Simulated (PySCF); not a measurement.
**Dy(III) with different ligands**

Computed with PySCF 2.14.0, B3LYP, def2-SVP on the ligands, density fitting, scalar-relativistic core potentials, no spin-orbit coupling, vacuum. The metal has lcecp-1-SVP with ECP55. Each complex is relaxed within the symmetry of a template of the same shape. Distances are means of the shortest metal–ligand contacts, charges and spins Mulliken's; removal energies are rigid, with the ligand's formal charge and no counterpoise, so too large; for an anion taken off a cation in vacuum most of it is the attraction of opposite charges, and multiply charged cations can part far more cheaply with an electron moved from ligand to metal. lcecp potentials hold a fixed number of 4f electrons in the core, out of states, spins and gaps. Ligands: MeCOO acetate.

| complex | point group | M–first ligand (Å) | charge on M (e) | dipole (D) | removal of one first-named ligand (eV) | strongest infrared band, degenerate modes summed (cm⁻¹) | unstable modes (below −25 cm⁻¹) |
| --- | --- | --- | --- | --- | --- | --- | --- |
| Dy(MeCOO)3 | C3v | 2.328 | 1.12 | 0.24 | 9.39 | – | not given |
| Dy(BH4)3 | C3h | 2.262 | 0.44 | 0.00 | 8.32 | 1227 | 0 |
| Dy(OH)3 | D3h | 2.058 | 1.01 | 0.01 | 11.33 | 384 | 0 |

Task: What does the calculation give for Dy(OCH3)3?

Result: point group: C3, M–first ligand (Å): 2.067, charge on M (e): 1.15, dipole (D): 0.07, removal of one first-named ligand (eV): 10.04, unstable modes (below −25 cm⁻¹): 3 (soft).
```xyz
16

Dy    0.0000    0.0000   -0.0127
O     2.0665    0.0042   -0.0018
C     3.4541   -0.0007    0.0106
H     3.8756    0.2997   -0.9701
H     3.8637    0.7032    0.7634
H     3.8654   -1.0037    0.2452
O    -1.0368    1.7876   -0.0018
C    -1.7265    2.9917    0.0106
H    -2.1973    3.2065   -0.9701
H    -2.5408    2.9945    0.7634
H    -1.0635    3.8493    0.2452
O    -1.0297   -1.7917   -0.0018
C    -1.7276   -2.9910    0.0106
H    -1.6783   -3.5062   -0.9701
H    -1.3229   -3.6977    0.7634
H    -2.8019   -2.8457    0.2452
```

Members with unstable modes aren't minima as they stand: saddle points kept by symmetry or, where the modes are soft, flat surfaces and noise. Moved off a saddle point of the template and relaxed again: Dy(OCH3)3. One start shape was tried for each, so a minimum needn't be the lowest isomer.

Run times: 15 timed runs behind this (inputs of 7 to 22 atoms) took 0.6 s to 12 min of wall time each (median 34 s), on 2 to 4 threads of various Arm Neoverse and Intel Xeon processors. The hosts were shared with other jobs, which can slow a run.
